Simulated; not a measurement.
Breaking the C1–Al2 bond in CH5Al (SMILES [CH3][AlH2]) (multiplicity 1 held, fragments rigid). Energies count from the point at 1.955 Å.
Geometry at that point (charge 0, multiplicity 1):
```xyz
7

C     -1.2351    -0.0945    -0.0008
Al     0.7144     0.0494    -0.0025
H     -1.6801     0.5444    -0.7695
H     -1.5925    -1.1140    -0.1561
H     -1.6392     0.2555     0.9557
H      1.3987     1.4781     0.0298
H      1.6360    -1.2390    -0.0221
```

R- and RO- levels are restricted; in cc, def2 and unpolarised 6-31G sets they are followed outwards from rest. Unrestricted levels (U-) break spin symmetry where that is lower. Active spaces are followed from a long bond inwards. Levels need not reach the same state.

Cores are frozen in the correlated methods.

The values were computed with Gaussian orbitals. Values without a source in brackets are computed.

| level | energy at R = 6.256 Å (kcal/mol) |
|---|---|
| U-HF/cc-pV(T+d)Z | 67.77 |
| R-wB97X-V/cc-pV(T+d)Z | 160.09 |
| R-SCS-MP2/cc-pV(T+d)Z | 91.25 |
| U-SCS-MP2/cc-pV(T+d)Z | 94.78 |
| U-CCSD/cc-pV(T+d)Z | 91.34 |
| R-CCSD(T)/cc-pV(T+d)Z | 84.06 |
| U-CCSD(T)/cc-pV(T+d)Z | 93.18 |
| CASSCF(2,2)/cc-pV(T+d)Z | [?] |
| FIC-MRCISD+Q on CASSCF(2,2)/cc-pV(T+d)Z | 92.49 |

At this distance coupled cluster on a closed-shell reference breaks down: the R-CCSD(T) value, which falls below U-CCSD(T) and FIC-MRCISD+Q, is a failure of the method and not the bond's true energy.

Task: Fill in the missing entries.

Result: 
- CASSCF(2,2)/cc-pV(T+d)Z, energy at R = 6.256 Å (kcal/mol): 78.19

Doubts at one or more of the structures used: a spin-contaminated determinant (U-HF/cc-pV(T+d)Z, U-SCS-MP2/cc-pV(T+d)Z, U-CCSD/cc-pV(T+d)Z, U-CCSD(T)/cc-pV(T+d)Z); a restricted determinant that unrestricted orbitals would lower (R-wB97X-V/cc-pV(T+d)Z, R-SCS-MP2/cc-pV(T+d)Z, R-CCSD(T)/cc-pV(T+d)Z); other coupled-cluster roots lie near (R-CCSD(T)/cc-pV(T+d)Z).
